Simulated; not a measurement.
Reactions of C3H9Cl2InOSi (`C[Si](C)(C)[O][In]([Cl])[Cl]`).

Computed with an electronic-structure code on PBE0-D4/def2-TZVP structures; ΔE is electronic, products minus reactants. CCSD(T)/CBS adds triple-zeta CCSD(T) − MP2 to the extrapolated MP2 energy (def2 sets, frozen cores). This one scheme is used for every species. Functionals use def2-TZVPP. Elements past krypton have def2 core potentials. For Ga, Ge, In, Se outer-core shells are correlated without core-valence functions, which leaves a few kJ/mol of doubt a bond. Scalar relativity is left out up to krypton. One conformer a species, not always the lowest.

```csv
reaction,ωB97X-V (kcal/mol),CCSD(T)/def2-SVP (kcal/mol),CCSD/CBS(def2) (kcal/mol),CCSD(T)/CBS(def2) (kcal/mol)
`C[Si](C)(C)[O][In]([Cl])[Cl]` + `[OH][Ga]([Cl])[Cl]` → `C[Si](C)(C)[O][Ga]([Cl])[Cl]` + `[OH][In]([Cl])[Cl]`,-0.2,0.8,0.5,0.7
`C[Si](C)(C)[O][In]([Cl])[Cl]` + `C[Si](C)(C)O` → `C[Si](C)(C)O[Si](C)(C)C` + `[OH][In]([Cl])[Cl]`,-1.6,0.9,-0.9,-0.6
`C[Si](C)(C)[O][In]([Cl])[Cl]` + `C#N` → `N#[C][In]([Cl])[Cl]` + `C[Si](C)(C)O`,3.6,6.3,5.1,5.7
`C[Si](C)(C)[O][In]([Cl])[Cl]` + `CBF` → `[CH3][In]([Cl])[Cl]` + `C[Si](C)(C)OBF`,-24.8,-24.9,-24.5,-23.9
`C[Si](C)(C)[O][In]([Cl])[Cl]` + `[SiH3][O][Ga]([Cl])[Cl]` → `C[Si](C)(C)[O][Ga]([Cl])[Cl]` + `[SiH3][O][In]([Cl])[Cl]`,-0.3,-0.3,-0.1,0.1
`C[Si](C)(C)[O][In]([Cl])[Cl]` + `Cl[Si](Cl)(Cl)[SeH]` → `C[Si](C)(C)[Se][Si](Cl)(Cl)Cl` + `[OH][In]([Cl])[Cl]`,7.8,9.2,8.8,7.7
`C[Si](C)(C)[O][In]([Cl])[Cl]` + `CC(C)[NH][Ge]([CH3])([CH3])[Cl]` → `CC(C)[NH][In]([Cl])[Cl]` + `C[Si](C)(C)[O][Ge]([CH3])([CH3])[Cl]`,-3.3,-1.7,-3.0,-3.1
`C[Si](C)(C)[O][In]([Cl])[Cl]` + `C[O][Zn][CH3]` → `[CH3][Zn][O][Si](C)(C)C` + `C[O][In]([Cl])[Cl]`,-2.0,-2.2,-2.1,-2.0
`C[Si](C)(C)[O][In]([Cl])[Cl]` + `[Cl][Ga]([Cl])[GeH3]` → `[Cl][In]([Cl])[GeH3]` + `C[Si](C)(C)[O][Ga]([Cl])[Cl]`,-12.7,-14.9,-12.0,-11.4
`C[Si](C)(C)[O][In]([Cl])[Cl]` + H₂ → `[Cl][InH][Cl]` + `C[Si](C)(C)O`,2.3,5.8,3.6,5.5
```

Largest T1 diagnostic: 0.015, for `C[O][Zn][CH3]`.

Wall-clock times of runs on species here (2 to 27 atoms): PBE0-D4/def2-TZVPP single point (25 runs), 0.05 to 16 s each on 2 to 6 threads, plus one NVIDIA H100 GPU for 9 of the runs; PBE0-D4/def2-TZVP vibrational analysis (17 runs), 0.15 s to 3.3 min each on 2 to 4 threads, plus one NVIDIA H100 GPU for 3 of the runs. They ran on various AMD EPYC, Arm Neoverse and Intel Xeon processors (where recorded). Some hosts and some GPUs were shared, and the program was a development build.
